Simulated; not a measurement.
Consider the silylene loss: `C=N[SiH](N)[SiH3]` → `C=N[SiH2]N` + `[SiH2]`.

Gas-phase electronic energies from the program, PBE0-D4/def2-TZVP geometries. CCSD(T)/CBS is the MP2 limit (def2-TZVPP, def2-QZVPP) plus CCSD(T) − MP2 in def2-TZVPP, frozen cores. This one scheme is used for every species. DFT in def2-TZVPP. B3LYP here is the variant with VWN-RPA as its local correlation; programs differ in this. One conformer a species, not always the lowest.

Q: Is it downhill or uphill in electronic energy at CCSD(T)/CBS, and by how much? (Estimate.)

A: Computed: Uphill: ΔE = +231.2 kJ/mol.

Q: What do these levels give: B3LYP-D4, MP2/def2-TZVPP, CCSD(T)/def2-TZVPP, MP2/def2-QZVPP, MP2/CBS(def2), CCSD/CBS(def2)? (An estimate is asked.)

A: Computed: B3LYP-D4 230.4, MP2/def2-TZVPP 239.0, CCSD(T)/def2-TZVPP 224.6, MP2/def2-QZVPP 242.9, MP2/CBS(def2) 245.7, CCSD/CBS(def2) 225.3 kJ/mol.

Largest T1 diagnostic among the species: 0.014.

The D4 term adds +15.0 kJ/mol with B3LYP and +8.4 kJ/mol with PBE0; it sums over pairs of atoms, weighted by their polarisabilities, and B3LYP, whose exchange is more repulsive, gets the larger term. In def2-TZVPP, CCSD(T) changes the Hartree–Fock value by +22.3 kJ/mol (the triples alone add +5.9 kJ/mol) and MP2 changes it by +36.8 kJ/mol.

Wall times of runs on species here (3 to 10 atoms): CCSD(T)/def2-QZVPP single point, 2.1 s; PBE0-D4/def2-TZVP vibrational analysis (2 runs), 0.9 s to 2.3 min each. They ran on 2 threads of Intel Xeon Platinum 8488C (where recorded). Some hosts were shared, and the program was a development build.
